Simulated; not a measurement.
Program: an electronic-structure code.

The input (input.yaml):

```yaml
accuracy: low
crystal:
  lattice:
    - [8.004449, 0.0, 0.0]
    - [0.0, 8.004449, 0.0]
    - [0.0, 0.0, 22.562929]
  atoms:
    - { symbol: H, position: [0.4080121, 0.0, 0.0443205] }
    - { symbol: H, position: [0.0919879, 0.0, 0.0443205] }
    - { symbol: H, position: [0.9080121, 0.0, 0.0443205] }
    - { symbol: H, position: [0.5919879, 0.0, 0.0443205] }
    - { symbol: H, position: [0.4080121, 0.5, 0.0443205] }
    - { symbol: H, position: [0.0919879, 0.5, 0.0443205] }
    - { symbol: H, position: [0.9080121, 0.5, 0.0443205] }
    - { symbol: H, position: [0.5919879, 0.5, 0.0443205] }
    - { symbol: Ge, position: [0.25, 0.0, 0.0839585] }
    - { symbol: Ge, position: [0.75, 0.0, 0.0839585] }
    - { symbol: Ge, position: [0.25, 0.5, 0.0839585] }
    - { symbol: Ge, position: [0.75, 0.5, 0.0839585] }
    - { symbol: Ge, position: [0.25, 0.25, 0.146672] }
    - { symbol: Ge, position: [0.75, 0.25, 0.146672] }
    - { symbol: Ge, position: [0.25, 0.75, 0.146672] }
    - { symbol: Ge, position: [0.75, 0.75, 0.146672] }
    - { symbol: Ge, position: [0.0, 0.25, 0.2093855] }
    - { symbol: Ge, position: [0.5, 0.25, 0.2093855] }
    - { symbol: Ge, position: [0.0, 0.75, 0.2093855] }
    - { symbol: Ge, position: [0.5, 0.75, 0.2093855] }
    - { symbol: Ge, position: [0.0, 0.0, 0.272099] }
    - { symbol: Ge, position: [0.5, 0.0, 0.272099] }
    - { symbol: Ge, position: [0.0, 0.5, 0.272099] }
    - { symbol: Ge, position: [0.5, 0.5, 0.272099] }
    - { symbol: Ge, position: [0.25, 0.0969069, 0.3303804] }
    - { symbol: Ge, position: [0.75, 0.0969069, 0.3303804] }
    - { symbol: Ge, position: [0.25, 0.4030931, 0.3303804] }
    - { symbol: Ge, position: [0.75, 0.4030931, 0.3303804] }
    - { symbol: Cl, position: [0.75, -0.0011772, 0.4238337] }
    - { symbol: Cl, position: [0.25, 0.5011772, 0.4238337] }
    - { symbol: Cl, position: [0.75, 0.5011772, 0.4238337] }
    - { symbol: Si, position: [0.5692061, 0.6698804, 0.5704535] }
    - { symbol: H, position: [0.7397864, 0.7412199, 0.5802926] }
    - { symbol: H, position: [0.4221359, 0.7819332, 0.5802926] }
    - { symbol: H, position: [0.5456959, 0.4864881, 0.5802926] }
basis:
  ecutwfc: 420.0
kpoints:
  mp_grid: { grid: [1, 1, 1] }
hamiltonian:
  xc: lda
  pseudopotentials: { kind: paw, paw: { folder: soft_1 } }
scf:
  occupations: { method: fermi_dirac, width: 0.02 }
  lower_state_search: "off"
  max_iter: 88
md:
  timestep: 0.5
  n_steps: 25
  ensemble: NVE
  initial_velocities: zero
  seed: 453390
  initial_site_velocities:
    - { site: 31, velocity: [0.019607, 0.0, -0.023367] }
    - { site: 32, velocity: [0.019607, 0.0, -0.023367] }
    - { site: 33, velocity: [0.019607, 0.0, -0.023367] }
    - { site: 34, velocity: [0.019607, 0.0, -0.023367] }
  constraints: [{ sites: [0, 1, 2, 3, 4, 5, 6, 7, 8, 9, 10, 11] }]
```

Run as:

```bash
$ dft run input.yaml --threads 4 --pin off --max-ram 10240MiB --backend cpu --events-out ev --progress --plain --runs-dir out
```

Question: Does this input run?

Answer: The program refused the input.

```
Error: YAML parse error: error: line 57 column 13: unknown variant `NVE`, expected one of nve, nve_milne, nvt_langevin, nvt_nose_hoover, npt_langevin
  --> <input>:57:13
   |
55 |   timestep: 0.5
56 |   n_steps: 25
57 |   ensemble: NVE
   |             ^ unknown variant `NVE`, expected one of nve, nve_milne, nvt_langevin, nvt_nose_hoover, npt_langevin
58 |   initial_velocities: zero
59 |   seed: 453390
```

Cost: the LDA dynamics run behind this (35 atoms in its input) lasted 0.02 s of wall time on 4 threads of Arm Neoverse V2. The host was shared, so the time is rough. The program was a development build.
